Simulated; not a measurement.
Two isomers of C3H7ClSi: A = `C=C(Cl)[SiH2]C`, B = `C[Si@H]1C[C@H]1Cl`.

Calculated with an electronic-structure code (gas phase, PBE0-D4/def2-TZVP geometries, no zero-point term in ΔE). CCSD(T)/CBS adds triple-zeta CCSD(T) − MP2 to the extrapolated MP2 energy (def2 sets, frozen cores). Functionals use def2-TZVPP. B3LYP here is the variant with VWN-RPA as its local correlation; programs differ in this. Each species was taken in one conformer, which may not be the lowest.

(1) Which isomer does CCSD(T)/CBS put lower? Give the gap. (Best estimate.)

(2) Give E(B) − E(A) in kcal/mol with B3LYP-D4, MP2/def2-TZVPP, PBE-D4, HF/def2-TZVPP, B2PLYP, PBE0-D4, CCSD(T)/def2-TZVPP. (Estimate.)

Largest T1 diagnostic: 0.011.

## Answers

(1) The program gave: A, by 11.7 kcal/mol.

(2) The program gave: B3LYP-D4 13.4, MP2/def2-TZVPP 10.2, PBE-D4 8.7, HF/def2-TZVPP 17.5, B2PLYP 12.6, PBE0-D4 7.8, CCSD(T)/def2-TZVPP 12.3. None reverses the order clearly.

In def2-TZVPP, CCSD(T) changes the Hartree–Fock value by −5.2 kcal/mol (the triples alone add −0.1 kcal/mol) and MP2 changes it by −7.3 kcal/mol. From PBE to PBE0 (25 % exact exchange), in def2-TZVPP and without D4, E(B) − E(A) moves by −0.9 kcal/mol.

Wall-clock times of runs on species here (12 atoms): PBE-D4/def2-TZVPP single point (2 runs), 3 to 3.6 s each; CCSD(T)/def2-TZVPP single point (2 runs), 3.3 to 3.4 min each. They ran on 4 threads of Arm Neoverse V1 or Arm Neoverse V2. The hosts were shared, so the times are rough. The program was a development build.
